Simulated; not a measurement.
A set of 12 reactions (group exchange), with CCSD(T)/CBS values in kJ/mol:

```
                                                                      reaction      ΔE
`[F][Ge]([F])([F])[GeH3]` + `FC(F)F` → `F[C](F)(F)[GeH3]` + `[F][GeH]([F])[F]`    79.6
             `OP[SiH2][SiH3]` + `NCS[SiH3]` → `NC([SiH3])S[SiH3]` + `OP[SiH3]`     6.5
              `C=C=C[SeH]` + `[OH][GaH][OH]` → `[OH][Ga]([OH])[SeH]` + `C=C=C`  -142.6
                 `CB(N)[SiH2][SiH3]` + `[AlH3]` → `[AlH2][SiH2][SiH3]` + `CBN`   -27.0
       `BSC(F)[SiH3]` + `[CH3][GeH2][Cl]` → `B[CH2][GeH2][Cl]` + `FC([SiH3])S`    77.8
            `[F][GaH][SeH]` + `CC1=C(N)S1` → `[CH3][Ga]([F])[SeH]` + `NC1=CS1`   -23.3
        `O=C[SiH](O)Cl` + `C[CH](Cl)[SnH3]` → `O=C[SiH](O)[SnH3]` + `CC(Cl)Cl`   135.6
                                 `CCCCNCCCC` + `CCCC` → `CCCCC(C)CC` + `CCCCN`   -24.2
                        `C#CC[SeH]` + `B1O[SiH2]1` → `[SeH][SiH]1BO1` + `C#CC`  -127.8
                                   `FCO[SiH2]F` + `CNP` → `F[SiH2]NP` + `COCF`    30.5
                                  `CC1CC1=N` + GeH₄ → `N=C1C[CH]1[GeH3]` + CH₄   -37.5
                `[CH3][SbH][SH]` + `CCCC(C)=O` → `[CH3][SbH][C](C)=O` + `CCCS`    96.1
```

Gas-phase electronic energies from the program, PBE0-D4/def2-TZVP geometries. CCSD(T)/CBS is the MP2 limit (def2-TZVPP, def2-QZVPP) plus CCSD(T) − MP2 in def2-TZVPP, frozen cores. This one scheme is used for every species. DFT in def2-TZVPP. B3LYP here is the variant with VWN-RPA as its local correlation; programs differ in this. def2 core potentials past Kr. For Ga, Ge, Sb, Se, Sn outer-core shells are correlated without core-valence functions, which leaves a few kJ/mol of doubt a bond. Scalar relativity is left out up to krypton. One conformer a species, not always the lowest.

Q: Give the mean, mean absolute and largest difference (level minus CCSD(T)/CBS, kJ/mol) for: r2SCAN-D4, ωB97M-V, B2PLYP, PBE, r2SCAN, B3LYP, HF/def2-TZVPP, SCS-MP2/def2-TZVPP, CCSD/def2-TZVPP, HF/def2-QZVPP, MP2/def2-QZVPP, SCS-MP2/def2-QZVPP, HF/CBS(def2), MP2/CBS(def2). (Estimate.)

A: the program gave:
| level | mean | mean absolute | largest |
| --- | --- | --- | --- |
| r2SCAN-D4 | 0.1 | 3.7 | -10.3 |
| ωB97M-V | 1.0 | 2.6 | 5.2 |
| B2PLYP | 1.7 | 3.1 | 10.0 |
| PBE | 0.8 | 8.5 | -25.0 |
| r2SCAN | 0.1 | 4.1 | -10.6 |
| B3LYP | 2.5 | 5.8 | 17.8 |
| HF/def2-TZVPP | 5.4 | 8.6 | 22.2 |
| SCS-MP2/def2-TZVPP | 1.7 | 3.2 | 7.6 |
| CCSD/def2-TZVPP | 1.5 | 2.0 | 5.4 |
| HF/def2-QZVPP | 5.9 | 8.9 | 23.1 |
| MP2/def2-QZVPP | 0.2 | 2.9 | 7.1 |
| SCS-MP2/def2-QZVPP | 1.5 | 2.9 | -5.4 |
| HF/CBS(def2) | 5.9 | 9.0 | 23.2 |
| MP2/CBS(def2) | -0.3 | 2.9 | 6.8 |

The largest T1 diagnostic in the set is 0.017, for `B1O[SiH2]1` (customary mark 0.02).

CCSD(T)/CBS is a level of theory with its own doubt, and the functionals carry their triple-zeta basis error, so these figures describe this set and don't rank the functionals.

Wall-clock times of runs on species here (4 to 28 atoms): PBE0-D4/def2-TZVPP single point (48 runs), 0.25 to 5.5 s each on 2 to 6 threads, plus one NVIDIA H100 GPU for 4 of the runs; wB97M-V/def2-TZVPP single point (48 runs), 0.9 to 27 s each on 2 to 6 threads, plus one NVIDIA H100 GPU for 4 of the runs; CCSD(T)/def2-QZVPP single point (6 runs), 4.8 s to 1.9 min each on 2 to 4 threads, plus one NVIDIA H100 GPU for one of the runs; PBE0-D4/def2-TZVP vibrational analysis (34 runs), 1.7 s to 11 min each on 2 to 4 threads, plus one NVIDIA H100 GPU for 2 of the runs. They ran on various AMD EPYC, Arm Neoverse and Intel Xeon processors (where recorded). Some hosts and some GPUs were shared with other jobs. The program was a development build.
